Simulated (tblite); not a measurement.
Species: C10H8N4.
Atom-mapped SMILES: `[CH3:1][C:2]1=[C:3]2[N:4]=[CH:5][CH:6]=[C:7]3[N:8]=[CH:9][CH:10]=[C:11]([N:12]=[CH:13]1)[N:14]23` (hydrogens: H15, H16, H17 on C1; H18 on C5; H19 on C6; H20 on C9; H21 on C10; H22 on C13)

Computed with GFN2-xTB (tblite), gas phase: L-BFGS steps from a force-field or distance-geometry start until the largest atomic force falls under 0.01 eV/Å.

Step 2: E = -1012.3851 eV
```
atom  x, y, z in Å  |  force x, y, z in eV/Å
C1      3.0830    0.8609    0.1820   -0.156  -0.308  -0.019
C2      1.8521   -0.0030    0.1390   -0.663   0.646   0.016
C3      0.5749    0.6746    0.0125    0.164  -0.180  -0.006
N4      0.4923    2.0008   -0.0609   -0.607  -0.829   0.042
C5     -0.7444    2.5359   -0.1701    0.063   0.040  -0.066
C6     -1.8898    1.7954   -0.2242   -0.439  -0.687   0.025
C7     -1.8334    0.3578   -0.1540   -0.006   0.326   0.009
N8     -2.9365   -0.3660   -0.1979    0.499  -0.188   0.022
C9     -2.8307   -1.7171   -0.1265    0.286   0.217   0.030
C10    -1.6138   -2.3209   -0.0058    0.883  -0.009   0.044
C11    -0.3850   -1.5559    0.0461   -0.535  -0.155  -0.007
N12     0.7806   -2.1594    0.1650    0.062   0.762  -0.015
C13     1.8845   -1.3764    0.2137   -0.127   0.281  -0.082
N14    -0.5406   -0.1704   -0.0329   -0.037  -0.019   0.010
H15     2.8409    1.8948   -0.0483   -0.116  -0.100   0.066
H16     3.7718    0.4860   -0.5680    0.279   0.029   0.062
H17     3.5437    0.8118    1.1713    0.018  -0.007  -0.173
H18    -0.8216    3.6294   -0.2303    0.330  -0.516   0.063
H19    -2.8891    2.2175   -0.3128    0.440  -0.035   0.028
H20    -3.7495   -2.3269   -0.1627    0.495   0.679   0.000
H21    -1.4661   -3.3896    0.0574   -0.178   0.099  -0.017
H22     2.8663   -1.8600    0.3065   -0.654  -0.044  -0.032
```

Step 3: E = -1012.4692 eV
```
atom  x, y, z in Å  |  force x, y, z in eV/Å
C1      3.0812    0.8563    0.1810   -0.176  -0.124  -0.059
C2      1.8424    0.0050    0.1403   -0.186   0.408   0.007
C3      0.5715    0.6737    0.0116   -0.038  -0.568   0.029
N4      0.4831    1.9828   -0.0597   -0.564   0.044  -0.018
C5     -0.7492    2.5338   -0.1719    0.040  -0.430  -0.019
C6     -1.8939    1.7863   -0.2234   -0.103  -0.220   0.016
C7     -1.8351    0.3573   -0.1536    0.418   0.337   0.029
N8     -2.9248   -0.3643   -0.1977   -0.014  -0.496   0.011
C9     -2.8209   -1.7161   -0.1254    0.456   0.280   0.029
C10    -1.6016   -2.3206   -0.0054    0.295  -0.084   0.016
C11    -0.3872   -1.5566    0.0465   -0.439   0.198  -0.025
N12     0.7757   -2.1444    0.1643    0.422   0.370   0.023
C13     1.8832   -1.3660    0.2117   -0.346   0.231  -0.065
N14    -0.5424   -0.1711   -0.0327   -0.116  -0.055   0.003
H15     2.8390    1.8915   -0.0465   -0.086  -0.091   0.050
H16     3.7770    0.4867   -0.5662    0.200   0.000   0.057
H17     3.5437    0.8116    1.1673    0.019  -0.035  -0.096
H18    -0.8146    3.6198   -0.2290    0.280  -0.305   0.043
H19    -2.8810    2.2171   -0.3123    0.175   0.008   0.008
H20    -3.7402   -2.3132   -0.1628    0.372   0.534  -0.001
H21    -1.4695   -3.3890    0.0571   -0.104   0.031  -0.010
H22     2.8533   -1.8612    0.3060   -0.505  -0.032  -0.029
```

Step 4: E = -1012.5527 eV
```
atom  x, y, z in Å  |  force x, y, z in eV/Å
C1      3.0760    0.8494    0.1782   -0.062   0.144  -0.074
C2      1.8273    0.0213    0.1420    0.459   0.069  -0.018
C3      0.5654    0.6579    0.0111   -0.392  -0.074   0.018
N4      0.4608    1.9653   -0.0587   -0.064   0.302  -0.027
C5     -0.7573    2.5188   -0.1746    0.231  -0.226   0.033
C6     -1.8970    1.7735   -0.2220   -0.218   0.109  -0.027
C7     -1.8271    0.3620   -0.1523    0.192  -0.069   0.016
N8     -2.9123   -0.3714   -0.1974   -0.111  -0.229   0.009
C9     -2.7967   -1.7110   -0.1232    0.082   0.294  -0.017
C10    -1.5841   -2.3204   -0.0049   -0.055  -0.381   0.021
C11    -0.3968   -1.5518    0.0466    0.135   0.283   0.000
N12     0.7772   -2.1204    0.1639    0.285  -0.044   0.021
C13     1.8748   -1.3461    0.2079   -0.355  -0.061  -0.002
N14    -0.5481   -0.1733   -0.0326   -0.074  -0.123   0.008
H15     2.8350    1.8851   -0.0433   -0.049  -0.007   0.004
H16     3.7872    0.4877   -0.5626    0.023  -0.031   0.064
H17     3.5442    0.8105    1.1605   -0.010  -0.072  -0.010
H18    -0.8000    3.6025   -0.2265    0.173  -0.184   0.017
H19    -2.8692    2.2172   -0.3116   -0.137   0.032  -0.013
H20    -3.7212   -2.2854   -0.1628    0.207   0.276   0.001
H21    -1.4755   -3.3889    0.0567    0.010  -0.033   0.001
H22     2.8268   -1.8635    0.3047   -0.271   0.025  -0.027
```

**Question.** Estimate the geometry and energy of step 5. (The exact step hangs on the optimiser's Hessian estimate; all steps are aligned on step 4, rigid shifts and turns removed.)

**Answer.** E = -1012.5688 eV, largest force 0.234 eV/Å
```
atom  x, y, z in Å  |  force x, y, z in eV/Å
C1      3.0745    0.8501    0.1764    0.047   0.133  -0.025
C2      1.8283    0.0267    0.1421    0.197  -0.010  -0.049
C3      0.5593    0.6536    0.0113   -0.121   0.042   0.030
N4      0.4550    1.9637   -0.0587    0.129   0.146  -0.009
C5     -0.7565    2.5131   -0.1749    0.004  -0.133   0.022
C6     -1.9011    1.7710   -0.2220   -0.029   0.101  -0.016
C7     -1.8242    0.3614   -0.1518    0.030   0.001  -0.001
N8     -2.9092   -0.3741   -0.1971   -0.117  -0.068   0.003
C9     -2.7898   -1.7067   -0.1228    0.146   0.093  -0.004
C10    -1.5791   -2.3250   -0.0044   -0.106  -0.098   0.006
C11    -0.3967   -1.5480    0.0467    0.058   0.016   0.004
N12     0.7793   -2.1148    0.1639    0.128  -0.136   0.015
C13     1.8692   -1.3413    0.2070   -0.153  -0.022   0.016
N14    -0.5506   -0.1755   -0.0324   -0.001  -0.031   0.012
H15     2.8332    1.8834   -0.0424   -0.047   0.083  -0.023
H16     3.7901    0.4875   -0.5606   -0.010  -0.023   0.048
H17     3.5441    0.8092    1.1584   -0.021  -0.061  -0.002
H18    -0.7935    3.5948   -0.2256    0.132  -0.093   0.007
H19    -2.8684    2.2177   -0.3117   -0.228   0.047  -0.020
H20    -3.7130   -2.2738   -0.1628    0.070   0.149  -0.003
H21    -1.4768   -3.3899    0.0566    0.045  -0.147   0.009
H22     2.8156   -1.8636    0.3039   -0.154   0.010  -0.020
```

The energy changes by -0.0161 eV. The first-order estimate −F·Δx gives -0.0245 eV and the mean of the old and new forces, exact on a quadratic surface, -0.0161 eV. The step makes an angle of 50° with the force vector and moves no atom by more than 0.014 Å.

The cost below is that of the whole relaxation. The run took 0.3 s wall on one thread, Intel Xeon Platinum 8488C (x86_64), no GPU, on a shared host.
